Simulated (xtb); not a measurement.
Someone meant to run GFN2-xTB (xtb) on GaO (SMILES [O]=[Ga]), doublet, geometry from GFN2-xTB (such geometries of metal compounds can be far from the true shape).

The xtb input:
```
$ xtb mol.xyz --gfn 2 --chrg 0 --uhf 1 --json

# file mol.xyz
2

Ga   -0.00000000   -0.00000000   -0.33770072
O     0.00000000    0.00000000   -0.09075707
```

It wrote (shortened):

```
   ID    Z sym.   atoms
    1   31 Ga     1
    2    8 O      2

           -------------------------------------------------
          |                Calculation Setup                |
           -------------------------------------------------

           -------------------------------------------------
          |                 G F N 2 - x T B                 |
           -------------------------------------------------

          ...................................................
          :                      SETUP                      :
          :.................................................:
          :  # basis functions                  14          :
          :  # atomic orbitals                  13          :
          :  # shells                            5          :
          :  # electrons                         9          :
          :  max. iterations                   250          :
          :  Hamiltonian                  GFN2-xTB          :
          :  restarted?                      false          :
          :  GBSA solvation                  false          :
          :  PC potential                    false          :
          :  electronic temp.          300.0000000     K    :
          :  accuracy                    1.0000000          :
          :  -> integral cutoff          0.2500000E+02      :
          :  -> integral neglect         0.1000000E-07      :
          :  -> SCF convergence          0.1000000E-05 Eh   :
          :  -> wf. convergence          0.1000000E-03 e    :
          :  Broyden damping             0.4000000          :
          :  net charge                          0          :
          :  unpaired electrons                  1          :
          ...................................................

 iter      E             dE          RMSdq      gap      omega  full diag
   1     -5.3184213 -0.531842E+01  0.112E+01    9.40       0.0  T
   2     -5.3465681 -0.281468E-01  0.507E+00    8.24       1.0  T
   3     -5.3482505 -0.168245E-02  0.161E+00    7.54       1.0  T
   4     -5.3482533 -0.281171E-05  0.362E-01    7.40       1.0  T
   5     -5.3482768 -0.234378E-04  0.542E-02    7.52       1.3  T
   6     -5.3482770 -0.246845E-06  0.234E-02    7.50       3.0  T
   7     -5.3482771 -0.163872E-07  0.160E-03    7.51      44.3  T
   8     -5.3482771 -0.110705E-08  0.209E-04    7.51     338.1  T
   9     -5.3482771  0.356160E-12  0.551E-05    7.51    1283.2  T

[...]
         6                         -0.0127917              -0.3481 (LUMO)
         7                         -0.0127917              -0.3481
         8                         -0.0109194              -0.2971
         9                         -0.0089508              -0.2436
        10                         -0.0089508              -0.2436
        11                          0.2191710               5.9639
        12                          0.2191710               5.9639
        13                          0.3314183               9.0184
      -------------------------------------------------------------
                  HL-Gap            0.2758725 Eh            7.5069 eV
             Fermi-level           -0.2868160 Eh           -7.8047 eV

     #   Z          covCN         q      C6AA      α(0)
     1  31 Ga       0.760     0.570   313.812    45.313
     2   8 O        0.760    -0.570    25.439     6.760

 Mol. C6AA /au·bohr⁶  :        488.437746
 Mol. C8AA /au·bohr⁸  :      42897.341159
 Mol. α(0) /au        :         52.072511

Wiberg/Mayer (AO) data.
largest (>0.10) Wiberg bond orders for each atom

 ---------------------------------------------------------------------------
     #   Z sym  total        # sym  WBO       # sym  WBO       # sym  WBO
 ---------------------------------------------------------------------------
     1  31 Ga   2.239 --     2 O    2.239
     2   8 O    2.239 --     1 Ga   2.239
 ---------------------------------------------------------------------------

Topologies differ in total number of bonds
Writing topology from bond orders to xtbtopo.mol

molecular dipole:
                 x           y           z       tot (Debye)
 q only:        0.000       0.000      -0.266
   full:        0.000       0.000       0.119       0.303
molecular quadrupole (traceless):
                xx          xy          yy          xz          yz          zz
 q only:       -0.108       0.000      -0.108       0.000       0.000       0.215
  q+dip:        0.088       0.000       0.088      -0.000      -0.000      -0.176
   full:        0.261      -0.000       0.261      -0.000      -0.000      -0.522

           -------------------------------------------------
          | TOTAL ENERGY              229.492984408126 Eh   |
          | GRADIENT NORM            1242.437079383441 Eh/α |
          | HOMO-LUMO GAP               7.506872546433 eV   |
           -------------------------------------------------

normal termination of xtb
```

Question: What went wrong, and how is it mended?

Answer: Atom 2 was placed far too close to atom 1. The run ends without an error, but with the wrong result: 229.49298 Eh against -5.24042 Eh for the correct input (234.73 Eh). Signs: gap 7.51 eV in place of 6.06 eV; gradient norm 1242.437 Eh/bohr in place of 0.000 Eh/bohr. Mend: move it back to a bonding distance.
```diff
-O     0.00000000    0.00000000   -0.09075707
+O      0.00000000     0.00000000     1.30859028
```
